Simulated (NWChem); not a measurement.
System: C2H4AgCl; SMILES of its parts C=C.[Cl][Ag]

Input file for NWChem:

```
start job
memory heap 200 mb stack 900 mb global 1100 mb
geometry units angstroms noautoz
  Ag     0.000270    -0.087072     0.000000
  Cl     0.000284     2.196447     0.000000
  C     -0.000089    -2.218494     0.690438
  C     -0.000089    -2.218494    -0.690438
  H     -0.937887    -2.314966     1.262041
  H      0.937715    -2.315533     1.261969
  H      0.937715    -2.315533    -1.261969
  H     -0.937887    -2.314966    -1.262041
end
basis spherical
  Ag library sto-3g
  Cl library sto-3g
  C library sto-3g
  H library sto-3g
end
dft
  xc pbe0
  iterations 150
  mulliken
end
task dft energy
```

Coordinates come from a PBE-D3(BJ)/def2-SVP (def2 core potentials past Kr) optimisation.

Question: What results follow from this input? (PBE0/STO-3G, non-relativistic.) Quantities: basis functions; energy (Ha); highest occupied level (eV); orbital gap (eV); dipole (D).

Answer: 
```yaml
number_of_basis_functions: 50
energy (Ha): -5680.94
highest occupied level (eV): -3.59
orbital gap (eV): 4.25
dipole (D): 4.62
```
